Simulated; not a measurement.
All-electron atom: Lr2+ in [Rn] 5f14 7s1.

All-electron calculation, Dirac Kohn-Sham, PBEsol, spin-unpolarised, spherical densities, finite nucleus; Fermi nuclear charge, rms radius 5.95 fm (estimated from 0.836 A^(1/3) + 0.57 fm). Program: a radial shooting solver on a logarithmic mesh with Libxc functionals.

Energy parts (hartree):
| part | energy |
|---|---|
| total | -37717.0803 |
| kinetic | 49630.4765 |
| electron-nucleus | -100531.0757 |
| Hartree | 13768.7297 |
| exchange-correlation | -585.2108 |

Orbitals (lengths in bohr, moments of r in powers of bohr):
orbital  occ.  eigenvalue (hartree)       <r^4>  small-component weight
1s1/2       2             -5630.758   1.048e-07                1.67e-01
2s1/2       2             -1100.495  0.00001333                4.03e-02
2p1/2       2             -1067.613   7.275e-06                4.06e-02
2p3/2       4             -816.7414  0.00001721                3.25e-02
3s1/2       2             -287.8090   0.0004741                1.40e-02
3p1/2       2             -272.2431   0.0003911                1.41e-02
3p3/2       4             -212.7645   0.0007290                1.16e-02
3d3/2       4             -188.2842   0.0004476                1.15e-02
3d5/2       6             -177.1322   0.0005295                1.10e-02
4s1/2       2             -78.33153    0.009131                5.32e-03
4p1/2       2             -70.97237    0.008994                5.23e-03
4p3/2       4             -54.61018     0.01554                4.30e-03
4d3/2       4             -43.02504     0.01528                4.08e-03
4d5/2       6             -40.17369     0.01759                3.87e-03
4f5/2       6             -24.90308     0.01575                3.53e-03
4f7/2       8             -24.09707     0.01683                3.44e-03
5s1/2       2             -18.77414      0.1442                1.89e-03
5p1/2       2             -15.66295      0.1639                1.79e-03
5p3/2       4             -11.30694      0.2882                1.42e-03
5d3/2       4              -6.76084      0.4303                1.19e-03
5d5/2       6              -6.12357      0.5065                1.11e-03
5f5/2       6              -1.08226       2.716                6.39e-04
5f7/2       8              -0.98442       3.218                6.05e-04
6s1/2       2              -3.18630       3.439                4.63e-04
6p1/2       2              -2.23509       5.372                3.75e-04
6p3/2       4              -1.55120       11.73                2.52e-04
6d3/2       0              -0.59542       67.83                1.06e-04
6d5/2       0              -0.55581       84.82                9.33e-05
7s1/2       1              -0.66865       143.1                7.03e-05
7p1/2       0              -0.48461       289.1                4.98e-05
7p3/2       0              -0.40411       520.6                3.89e-05

The highest occupied level is 7s1/2 at -18.195 eV. The electron density at the nucleus is 1.572e+07 e/bohr^3.

Cost: the run behind this needed 0.23 s (wall time) on one thread (processor not recorded).
